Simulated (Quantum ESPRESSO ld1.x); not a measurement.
Question: The mean radii <r> (bohr) of the occupied orbitals of an atom or ion are listed with their occupations. Calculated with ld1.x of Quantum ESPRESSO 7.5: scalar-relativistic Kohn-Sham, LDA (Slater exchange, Perdew-Zunger correlation), spin-polarised, spherical densities, point nucleus.

| orbital | occ. | <r> |
|---|---|---|
| 1s down | 1 | 0.01364 |
| 1s up | 1 | 0.01364 |
| 2s up | 1 | 0.05730 |
| 2s down | 1 | 0.05730 |
| 2p up | 3 | 0.05342 |
| 2p down | 3 | 0.05341 |
| 3s up | 1 | 0.1471 |
| 3s down | 1 | 0.1470 |
| 3p up | 3 | 0.1510 |
| 3p down | 3 | 0.1509 |
| 3d up | 5 | 0.1371 |
| 3d down | 5 | 0.1371 |
| 4s up | 1 | 0.3027 |
| 4s down | 1 | 0.3028 |
| 4p up | 3 | 0.3196 |
| 4p down | 3 | 0.3197 |
| 4d up | 5 | 0.3205 |
| 4d down | 5 | 0.3206 |
| 4f up | 1 | 0.2969 |

Name the element and its charge. Open shells, if any, are filled with parallel spins first.

Answer: Z = 92, uranium, charge +45: U45+ in [Kr] 4d10 4f1. The 1s radius gives Z: for a bare nucleus <r> = (2 gamma + 1)/(2Z) with gamma = sqrt(1 - (Z/c)^2), 0.01349 bohr for Z = 92, and screening makes it slightly larger (0.01364 here). The occupations add up to 47, and the charge is Z minus that.

Time and hardware: the calculation behind this took 0.85 s (wall time) on one thread (processor not recorded).
